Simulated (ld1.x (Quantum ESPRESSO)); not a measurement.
## Scattering properties, TM semilocal potential for aluminium

```
Element                 : aluminium (Al)
Generator               : ld1.x (Quantum ESPRESSO) 7.5
Type                    : norm-conserving Troullier–Martins (semilocal form)
Functional              : LDA (PZ)
Relativity              : scalar-relativistic
Frozen core             : [He]
Valence charge          : 11
Reference configuration : 2s2 2p6 3s2 3p0 (charge +1)
Partial waves           : 2p (bound): rc 0.55 bohr; 3d channel at 0.15 Ry: rc 0.85 bohr; 2s (bound): rc 0.85 bohr
Local potential         : the s channel
Core correction         : a·sin(br)/r model core inside 0.25 bohr
```

Occupied shells without a wave of their own: 3s. They enter only through the test configuration that unscreens the potential, and ld1.x also counts them in the model core charge.

The phase is arctan(r·u′/u) with u = r·R(r), unwrapped; energies in Ry, scanned from -11 to 5 Ry. A pole is an energy at which the radial function vanishes at the test radius. The pseudo phase is shifted by a multiple of π to meet the all-electron one at the reference energy, and phase errors are pseudo minus all-electron; the curves can meet again beyond the range given. Levels narrower than the energy grid can be missing from the lists of poles.

```json
{"channel": "s", "radius (bohr)": "0.95", "reference energy (Ry)": "-8.52", "poles, all-electron": "-5.12", "poles, pseudo": "-5.19", "unbroken range about the reference energy with phases within 0.05 rad": "below 4.2", "phase error 1 Ry above the reference energy (rad)": "-0.001"}
{"channel": "p", "radius (bohr)": "0.95", "reference energy (Ry)": "-5.74", "poles, all-electron": "-3.05", "poles, pseudo": "-3.04", "unbroken range about the reference energy with phases within 0.05 rad": "the whole range", "phase error 1 Ry above the reference energy (rad)": "+0.000"}
{"channel": "d", "radius (bohr)": "0.95", "reference energy (Ry)": "0.15", "poles, all-electron": "none", "poles, pseudo": "none", "unbroken range about the reference energy with phases within 0.05 rad": "the whole range", "phase error 1 Ry above the reference energy (rad)": "+0.000"}
```

ld1.x takes every shell without a wave as core, so the model core holds the 3s electrons as well and exchange and correlation see them twice. This cancels in the reference configuration, but the file is broken for other ones, and its errors say nothing about a proper core correction.

Phases in the s channel:

```json
{"E (Ry)": "-11.00", "all-electron": "0.444", "pseudo": "0.434"}
{"E (Ry)": "-10.52", "all-electron": "0.169", "pseudo": "0.160"}
{"E (Ry)": "-10.04", "all-electron": "-0.181", "pseudo": "-0.188"}
{"E (Ry)": "-9.56", "all-electron": "-0.542", "pseudo": "-0.546"}
{"E (Ry)": "-9.08", "all-electron": "-0.838", "pseudo": "-0.839"}
{"E (Ry)": "-8.60", "all-electron": "-1.050", "pseudo": "-1.050"}
{"E (Ry)": "-8.12", "all-electron": "-1.199", "pseudo": "-1.199"}
{"E (Ry)": "-7.64", "all-electron": "-1.305", "pseudo": "-1.305"}
{"E (Ry)": "-7.16", "all-electron": "-1.383", "pseudo": "-1.385"}
{"E (Ry)": "-6.68", "all-electron": "-1.444", "pseudo": "-1.446"}
{"E (Ry)": "-6.20", "all-electron": "-1.491", "pseudo": "-1.494"}
{"E (Ry)": "-5.72", "all-electron": "-1.530", "pseudo": "-1.534"}
{"E (Ry)": "-5.24", "all-electron": "-1.563", "pseudo": "-1.567"}
{"E (Ry)": "-4.76", "all-electron": "-1.591", "pseudo": "-1.596"}
{"E (Ry)": "-4.28", "all-electron": "-1.616", "pseudo": "-1.621"}
{"E (Ry)": "-3.80", "all-electron": "-1.637", "pseudo": "-1.644"}
{"E (Ry)": "-3.32", "all-electron": "-1.657", "pseudo": "-1.665"}
{"E (Ry)": "-2.84", "all-electron": "-1.675", "pseudo": "-1.684"}
{"E (Ry)": "-2.36", "all-electron": "-1.692", "pseudo": "-1.702"}
{"E (Ry)": "-1.88", "all-electron": "-1.708", "pseudo": "-1.719"}
{"E (Ry)": "-1.40", "all-electron": "-1.723", "pseudo": "-1.735"}
{"E (Ry)": "-0.92", "all-electron": "-1.738", "pseudo": "-1.751"}
{"E (Ry)": "-0.44", "all-electron": "-1.752", "pseudo": "-1.767"}
{"E (Ry)": "0.04", "all-electron": "-1.766", "pseudo": "-1.783"}
{"E (Ry)": "0.52", "all-electron": "-1.780", "pseudo": "-1.799"}
{"E (Ry)": "1.00", "all-electron": "-1.794", "pseudo": "-1.816"}
{"E (Ry)": "1.48", "all-electron": "-1.808", "pseudo": "-1.833"}
{"E (Ry)": "1.96", "all-electron": "-1.823", "pseudo": "-1.850"}
{"E (Ry)": "2.44", "all-electron": "-1.837", "pseudo": "-1.869"}
{"E (Ry)": "2.92", "all-electron": "-1.853", "pseudo": "-1.888"}
{"E (Ry)": "3.40", "all-electron": "-1.869", "pseudo": "-1.909"}
{"E (Ry)": "3.88", "all-electron": "-1.886", "pseudo": "-1.932"}
{"E (Ry)": "4.36", "all-electron": "-1.904", "pseudo": "-1.957"}
{"E (Ry)": "4.84", "all-electron": "-1.923", "pseudo": "-1.984"}
```

Timing: the calculation behind this took 1.3 s of wall time on one thread (processor not recorded).
